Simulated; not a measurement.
Values are calculated unless marked as measured or tabulated.
All-electron atom: Pd IV in [Ar] 3d10 4s2 4p5 4d7 5s1 (not the ground configuration).

Level of theory: scalar-relativistic Kohn-Sham, exchange-only PBE, spin-polarised, spherical densities, finite nucleus; open shells are filled with parallel spins first (spin-orbit coupling, left out, can overturn this in heavy ions); Fermi nuclear charge, rms radius 4.5318 fm (a radial shooting solver on a logarithmic mesh with Libxc functionals).

Energy parts (eV):
part                   energy
total             -137119.191
kinetic            142286.434
electron-nucleus  -329408.686
Hartree             53811.655
exchange            -3808.595

Orbitals (lengths in bohr, moments of r in powers of bohr; r(90%) holds 90 % of the orbital's charge):
\begin{tabular}{lrrr}
orbital & occ. & eigenvalue (eV) & r(90%) \\ \hline
1s up & 1 & -24216.65 & 0.0571 \\
1s down & 1 & -24216.38 & 0.0571 \\
2s up & 1 & -3578.095 & 0.214 \\
2s down & 1 & -3577.287 & 0.214 \\
2p up & 3 & -3213.330 & 0.196 \\
2p down & 3 & -3212.594 & 0.196 \\
3s up & 1 & -684.9317 & 0.559 \\
3s down & 1 & -684.2946 & 0.559 \\
3p up & 3 & -565.0770 & 0.570 \\
3p down & 3 & -564.3543 & 0.570 \\
3d up & 5 & -374.7202 & 0.567 \\
3d down & 5 & -373.7777 & 0.566 \\
4s up & 1 & -133.3041 & 1.35 \\
4s down & 1 & -128.9058 & 1.35 \\
4p up & 3 & -98.2927 & 1.48 \\
4p down & 2 & -93.8445 & 1.49 \\
4d up & 5 & -47.3574 & 1.93 \\
4d down & 2 & -43.0925 & 1.97 \\
5s up & 1 & -33.1106 & 3.33 \\
5s down & 0 & -30.5126 & 3.40 \\
\end{tabular}

The highest occupied level is 5s up at -33.111 eV. Summed over all electrons, <r^2> = 29.89 bohr^2, which gives a Langevin (diamagnetic) susceptibility term of -23.7 x 10^-6 cm^3/mol. The spin density at the nucleus is 34.21 e/bohr^3 (1s -0.62, 2s -1.08, 3s 0.62, 4s -1.94, 5s 37.23). The electron density at the nucleus is 1.361e+05 e/bohr^3 (large components only). The density falls to 0.001 e/bohr^3 at r = 3.53 bohr. Spin moment in Bohr magnetons: 5.

The run behind this took 0.21 s of wall time on one thread (processor not recorded).
